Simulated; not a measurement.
Reaction (redistribution): `[CH3][AlH][B](C)F` + `C[Se][SiH2]S` → `C[Se]B(C)F` + `[CH3][AlH][SiH2]S`

Calculated with an electronic-structure code (gas phase, PBE0-D4/def2-TZVP geometries, no zero-point term in ΔE). CBS: MP2 limit from def2 TZ/QZ plus the TZ coupled-cluster correction, frozen cores. For Se outer-core shells are correlated without core-valence functions, which leaves a few kJ/mol of doubt a bond. Scalar relativity is left out up to krypton. One conformer a species, not always the lowest.

`[CH3][AlH][B](C)F`:

Cartesian coordinates in Å:
```
C -1.399 0.980 -1.689
Al 0.360 0.346 -1.102
B 0.892 0.087 0.986
C 0.702 -1.215 1.834
F 1.415 1.146 1.623
H -2.083 1.217 -0.871
H -1.881 0.228 -2.324
H -1.293 1.877 -2.309
H 1.421 -0.013 -2.243
H 1.168 -1.165 2.822
H 1.072 -2.099 1.304
H -0.374 -1.388 1.971
```

`C[Se][SiH2]S`:

Z-matrix (Å, degrees):
```
C
Se 1 1.957
H 1 1.088 2 109.7
H 1 1.088 2 106.5 3 -118.9
H 1 1.088 2 110.1 3 122.1
Si 2 2.261 1 97.0 3 -52.5
S 6 2.138 2 113.4 1 56.8
H 6 1.484 2 112.4 1 -59.3
H 6 1.483 2 105.0 1 -179.9
H 7 1.344 6 94.4 2 57.6
```

`C[Se]B(C)F`:

Z-matrix (Å, degrees):
```
C
Se 1 1.950
H 1 1.087 2 110.4
H 1 1.088 2 106.4 3 -118.6
H 1 1.087 2 110.4 3 122.7
B 2 1.940 1 101.0 3 -60.3
F 6 1.334 2 114.2 1 179.7
C 6 1.559 2 127.0 1 0.3
H 8 1.096 6 108.9 2 113.7
H 8 1.089 6 115.0 2 -7.7
H 8 1.095 6 109.6 2 -130.5
```

`[CH3][AlH][SiH2]S`:

Z-matrix (Å, degrees):
```
C
Al 1 1.952
H 1 1.092 2 113.7
H 1 1.095 2 110.5 3 121.7
H 1 1.096 2 110.1 3 -121.2
Si 2 2.462 1 120.8 3 2.6
H 2 1.591 1 120.1 3 -177.6
S 6 2.150 2 107.5 1 179.7
H 6 1.494 2 112.0 1 -59.4
H 6 1.494 2 112.0 1 58.9
H 8 1.344 6 96.5 2 -180.0
```

```
            species  CCSD(T)/CBS(def2) energy (Eh)
`[CH3][AlH][B](C)F`                     -446.96196
     `C[Se][SiH2]S`                    -3129.27496
       `C[Se]B(C)F`                    -2605.10413
`[CH3][AlH][SiH2]S`                     -971.15186
```

Task: Work out ΔE.

Result: ΔE = (-2605.10413) + (-971.15186) − (-446.96196) − (-3129.27496) = -0.01907 Eh = -0.52 eV.

Largest T1 diagnostic among the species: 0.012.

In def2-TZVPP, CCSD(T) changes the Hartree–Fock value by −0.08 eV (the triples alone add −0.01 eV) and MP2 changes it by −0.06 eV.

Wall times of runs on species here (10 to 12 atoms): PBE0-D4/def2-TZVPP single point (4 runs), 2.6 to 6 s each; PBE0-D4/def2-TZVP relaxation (4 runs), 46 s to 3.7 min each; CCSD(T)/def2-TZVPP single point (4 runs), 89 s to 8.1 min each; PBE0-D4/def2-TZVP vibrational analysis, 5.4 min. They ran on 4 threads of Arm Neoverse V1 or Arm Neoverse V2 (where recorded). Some hosts were shared with other jobs. The program was a development build.
